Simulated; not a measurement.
Species: Es II. Configuration: [Rn] 5f8 6d2 7s2 (not the ground configuration). Calculated with a radial shooting solver on a logarithmic mesh with Libxc functionals: scalar-relativistic Kohn-Sham, PBEsol, spin-polarised, spherical densities, finite nucleus; open shells are filled with parallel spins first (spin-orbit coupling, left out, can overturn this in heavy ions); Fermi nuclear charge, rms radius 5.85 fm (estimated from 0.836 A^(1/3) + 0.57 fm).

X-ray form factor f0, the Fourier transform of the density (f0(0) = 98):

sin(theta)/lambda (1/angstrom),f0 (electrons)
0.05,96.617
0.1,93.054
0.15,88.452
0.2,83.635
0.25,78.948
0.3,74.497
0.4,66.484
0.5,59.754
0.6,54.151
0.8,45.351
1,38.735
1.25,32.430
1.5,27.408
2,19.895

Cost: the calculation behind this took 0.35 s on one thread (processor not recorded).
